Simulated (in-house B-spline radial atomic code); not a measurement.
## Binding energies in neutral dubnium

NIST's tabulated ground configuration is [Rn] 5f14 6d3 7s2; each binding energy is the energy of the ion with one electron taken from that subshell, relaxed, less that of the parent. Computed with an all-electron radial atomic-structure program (B-spline basis): Dirac-Hartree-Fock, average of configuration, Fermi nucleus of rms radius 5.95995 fm. Energies include first-order Breit, QED and recoil terms.

```json
{"subshell": "1s", "X-ray name": "K", "binding energy (eV)": "160730", "-ε (eV)": "162039.3", "relaxation (eV)": "123.2"}
{"subshell": "2s", "X-ray name": "L1", "binding energy (eV)": "31890.7", "-ε (eV)": "32144.2", "relaxation (eV)": "74.8"}
{"subshell": "2p3/2", "X-ray name": "L3", "binding energy (eV)": "23396.5", "-ε (eV)": "23560.1", "relaxation (eV)": "72.4"}
{"subshell": "3p1/2", "X-ray name": "M2", "binding energy (eV)": "7993.1", "-ε (eV)": "8079.6", "relaxation (eV)": "46.9"}
{"subshell": "3p3/2", "X-ray name": "M3", "binding energy (eV)": "6199.5", "-ε (eV)": "6260.1", "relaxation (eV)": "41.6"}
{"subshell": "4s", "X-ray name": "N1", "binding energy (eV)": "2361.3", "-ε (eV)": "2395.6", "relaxation (eV)": "24.0"}
{"subshell": "4p1/2", "X-ray name": "N2", "binding energy (eV)": "2140.1", "-ε (eV)": "2174.5", "relaxation (eV)": "24.4"}
{"subshell": "4p3/2", "X-ray name": "N3", "binding energy (eV)": "1638.9", "-ε (eV)": "1664.6", "relaxation (eV)": "21.5"}
{"subshell": "4f5/2", "X-ray name": "N6", "binding energy (eV)": "756.4", "-ε (eV)": "779.2", "relaxation (eV)": "22.8"}
{"subshell": "4f7/2", "X-ray name": "N7", "binding energy (eV)": "732.4", "-ε (eV)": "754.4", "relaxation (eV)": "22.4"}
{"subshell": "5p1/2", "X-ray name": "O2", "binding energy (eV)": "483.6", "-ε (eV)": "497.7", "relaxation (eV)": "11.6"}
{"subshell": "5p3/2", "X-ray name": "O3", "binding energy (eV)": "350.7", "-ε (eV)": "361.4", "relaxation (eV)": "9.9"}
{"subshell": "6s", "X-ray name": "P1", "binding energy (eV)": "93.43", "-ε (eV)": "98.09", "relaxation (eV)": "4.15"}
{"subshell": "6p1/2", "X-ray name": "P2", "binding energy (eV)": "60.86", "-ε (eV)": "65.00", "relaxation (eV)": "3.75"}
{"subshell": "6p3/2", "X-ray name": "P3", "binding energy (eV)": "37.31", "-ε (eV)": "40.04", "relaxation (eV)": "2.67"}
{"subshell": "5f5/2", "X-ray name": "-", "binding energy (eV)": "29.64", "-ε (eV)": "36.00", "relaxation (eV)": "6.55"}
{"subshell": "5f7/2", "X-ray name": "-", "binding energy (eV)": "26.39", "-ε (eV)": "32.42", "relaxation (eV)": "6.29"}
{"subshell": "7s", "X-ray name": "-", "binding energy (eV)": "7.58", "-ε (eV)": "8.08", "relaxation (eV)": "0.46"}
{"subshell": "6d", "X-ray name": "-", "binding energy (eV)": "5.43", "-ε (eV)": "6.41", "relaxation (eV)": "1.01"}
```

Relaxation = -ε minus the binding energy without Breit, QED and recoil terms.

Emission lines follow as differences of binding energies, with λ = 12398.42 eV·Å / E:

```csv
line,holes,energy (eV),wavelength (Å)
K-L3,1s → 2p3/2,137333.7,0.09028
K-M3,1s → 3p3/2,154530.7,0.080233
L1-M3,2s → 3p3/2,25691.2,0.48259
```

(1) What screening constant σ does Moseley's law, E = (3/4)·13.6057 eV·(Z - σ)², need for K-L3?

Moseley's non-relativistic formula needs a falling, then negative, screening constant for heavy elements, because relativity binds the 1s electron more strongly than the formula allows.

(2) What does it cost to remove both a 4p1/2 and a 4f7/2 electron?

Answers

(1) σ = -11.01.

(2) 2917.1 eV, which is 44.48 eV more than the two single binding energies together.

Cost: 41 timed runs behind this took 2.2 to 2.6 s of wall time each (median 2.3 s), on one thread (processor not recorded).
